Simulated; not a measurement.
Valence configurations of Ac (all share [Rn]). Method: scalar-relativistic Kohn-Sham, r2SCAN, spin-unpolarised, spherical densities, finite nucleus; meta-GGA in the generalised Kohn-Sham scheme; Fermi nuclear charge, rms radius 5.6697 fm; computed with a radial shooting solver on a logarithmic mesh with Libxc functionals. Energies are relative to 6d1 7s2; eigenvalues in eV.

\begin{tabular}{lrrrrr}
valence & E (eV) & e(5f) & e(6d) & e(7p) & e(7s) \\ \hline
6d1 7s2 & 0.000 & - & -2.131 & - & -4.033 \\
7s2 7p1 & 1.361 & - & - & -1.929 & -5.104 \\
6d1 7s1.5 7p0.5 & 1.478 & - & -2.623 & -1.448 & -4.371 \\
6d2 7s1 & 1.887 & - & -1.730 & - & -3.572 \\
6d1 7s1 7p1 & 2.925 & - & -3.054 & -1.763 & -4.635 \\
6d3 & 3.684 & - & -1.413 & - & - \\
5f1 6d1 7s1 & 4.541 & -0.223 & -3.206 & - & -4.909 \\
6d1 7p2 & 5.782 & - & -3.840 & -2.249 & - \\
5f2 6d1 & 9.216 & -0.315 & -3.485 & - & - \\
5f3 & 12.458 & -0.374 & - & - & - \\
\end{tabular}

NIST lists [Rn] 6d1 7s2 as the ground configuration; this level of theory agrees among the configurations tried. The energies are those of spherical spin-averaged densities, not of single terms.

Run times: 10 timed runs behind this took 0.18 to 0.63 s of wall time each (median 0.2 s), on one thread (processor not recorded).
